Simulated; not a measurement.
Reactions of C$_{6}$H$_{5}$BF$_{2}$, SMILES `FB(F)c1ccccc1`.

Computed with an electronic-structure code on PBE0-D4/def2-TZVP structures; ΔE is electronic, products minus reactants. CBS: MP2 limit from def2 TZ/QZ plus the TZ coupled-cluster correction, frozen cores. This one scheme is used for every species, atoms too. Functionals use def2-TZVPP. Open shells (•) are unrestricted, without spin–orbit coupling. Spin–orbit coupling would lower the free atoms: a little for B, C, F. For Br outer-core shells are correlated without core-valence functions, so the limit isn't a true one: a few kJ/mol of doubt a bond, and 10 to 20 or more in all where bonds break to atoms. Scalar relativity is left out up to krypton. One conformer a species, not always the lowest.

| reaction | revPBE-D4 (eV) | PBE0-D4 (eV) | B2PLYP (eV) | MP2/CBS(def2) (eV) |
| --- | --- | --- | --- | --- |
| `FB(F)c1ccccc1` + CH₃SH → `CSB(F)F` + `c1ccccc1` | -0.46 | -0.42 | -0.41 | -0.43 |
| `FB(F)c1ccccc1` + H₂S → `Sc1ccccc1` + `FBF` | 0.58 | 0.68 | 0.68 | 0.60 |
| `FB(F)c1ccccc1` + H₂ → `FBF` + `c1ccccc1` | 0.12 | 0.06 | -0.01 | 0.06 |
| `FB(F)c1ccccc1` + `CC(=O)O` → `CC(=O)OB(F)F` + `c1ccccc1` | -0.54 | -0.58 | -0.65 | -0.61 |
| `FB(F)c1ccccc1` + NH₃ → `NB(F)F` + `c1ccccc1` | -0.84 | -0.90 | -0.94 | -0.89 |
| `FB(F)c1ccccc1` → B• + 6 C• + 2 F• + 5 H• | 73.10 | 73.57 | 72.04 | 74.76 |
| `FB(F)c1ccccc1` + HCl → `Clc1ccccc1` + `FBF` | 0.73 | 0.81 | 0.79 | 0.76 |
| `FB(F)c1ccccc1` + HBr → `FB(F)Br` + `c1ccccc1` | -0.39 | -0.38 | -0.40 | -0.43 |
| `FB(F)c1ccccc1` + `N[SiH3]` → `FB(F)N[SiH3]` + `c1ccccc1` | -0.86 | -0.89 | -0.93 | -0.91 |

Q: Give the CCSD(T)/CBS values in the same order. (Best estimate.)

A: the program gave: -0.40, 0.69, 0.04, -0.63, -0.88, 72.16, 0.82, -0.39, -0.91 eV.

Largest T1 diagnostic: 0.015, for `CC(=O)O`.

Wall-clock times of runs on species here (2 to 14 atoms): revPBE-D4/def2-TZVPP single point (18 runs), 0.1 to 2.8 s each on 2 to 4 threads, plus one NVIDIA H100 GPU for 3 of the runs; PBE0-D4/def2-TZVP vibrational analysis (17 runs), 0.15 s to 2.8 min each on 2 to 4 threads, plus one NVIDIA H100 GPU for 4 of the runs. They ran on various AMD EPYC, Arm Neoverse and Intel Xeon processors (where recorded). Some hosts and some GPUs were shared, and the program was a development build.
